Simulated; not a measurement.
**A barrier at the coupled-cluster level**

Start structure (SiNH8ClO, closed shell), relaxed at PBE0-D4/def2-TZVP:

```tsv
atom	x (Å)	y (Å)	z (Å)
Si1	-1.2352	-0.3511	-0.6081
H2	-0.1835	-1.3832	-0.4192
H3	-1.4633	0.1603	-1.9768
H4	-1.5361	0.5339	0.5400
Cl5	-2.9332	-1.6455	-0.4536
H6	1.1080	0.8025	0.1390
N7	0.5741	0.9720	-0.7143
H8	1.0451	-1.1457	1.4629
O9	1.6191	-0.4036	1.6785
H10	1.1689	0.7615	-1.5077
H11	0.3308	1.9547	-0.7607
H12	1.5052	-0.2561	2.6202
```

The step: SiH₃Cl ([SiH3][Cl]) + H₂O + NH₃ → SiNH₄Cl ([NH2][SiH2][Cl]) + H₂O + H₂; bonds formed: Si1–N7, H2–H8, H6–O9; bonds broken: Si1–H2, H6–N7, H8–O9. Basis: def2-TZVPP and def2-QZVPP; cores frozen in the correlated methods. Extrapolation: Hartree–Fock as exp(−7.88 √X), correlation as X^−2.97. Energies below are by CCSD(T) at an estimated basis limit (MP2 extrapolated from triple and quadruple zeta, plus CCSD(T) − MP2 in triple zeta).

Problem. What are the electronic barrier and the energy of the step, from the start structure to the end structure? (To be estimated.)

Solution. The calculation gives: Barrier 1.843 eV; step energy -0.168 eV (downhill); reverse barrier, their difference, 2.011 eV. Barrier and step energy count from the start structure, the reverse barrier from the end structure.

The saddle point: One imaginary mode of 1469i cm⁻¹.
```csv
pair,start (Å),saddle (Å),end (Å)
Si1–N7,2.24,1.84,1.70
H2–H8,2.26,1.05,0.75
H6–O9,2.02,1.17,0.97
Si1–H2,1.49,1.76,4.26
H6–N7,1.02,1.34,2.17
H8–O9,0.96,1.19,2.53
```

Zero-point energy (harmonic, PBE0-D4): ZPE is 2.437 eV at the start and 2.296 eV at the saddle, so the barrier goes from 1.843 to 1.701 eV.

T1 diagnostic: at most 0.011.

Labels in which every atom is bracketed show which atoms are joined, not bond orders.

For scale, one of the runs: CCSD(T)/def2-TZVPP, 258 basis functions, launched by `dft run in.yaml --threads 4 --pin off --events-out ev --progress --plain --max-ram 9574MiB`. Hardware: 4 CPU threads of an Arm Neoverse V1, shared host. Wall time 2.9 min; peak host memory 5.8 GiB.
